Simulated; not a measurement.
Results at the PBE0-D4/def2-TZVP geometry: size of the dipole moment (ωB97M-V/def2-TZVPP) 1.73 D; HOMO–LUMO gap (PBE/def2-TZVPP) 5.48 eV; LUMO energy (ωB97M-V/def2-TZVPP) 2.35 eV.

Question: Which molecule gave them?
A. `C=C([SeH])B[SiH3]`
B. `CC(C)[Si]Cl`
C. `C[Si]1(Cl)CC1`
D. `C[C@H]1C[Si@H]1Cl`

Answer: C. The others give `C=C([SeH])B[SiH3]`: 1.18, 2.01, -0.70; `CC(C)[Si]Cl`: 1.88, 2.12, -0.46; `C[C@H]1C[Si@H]1Cl`: 1.26, 5.16, 2.14.

Wall times of runs on species here: PBE0-D4/def2-TZVP vibrational analysis (2 runs), 3.3 to 4.6 min each. They ran on 4 threads of Arm Neoverse V1 (where recorded). Some shared hosts; development build.
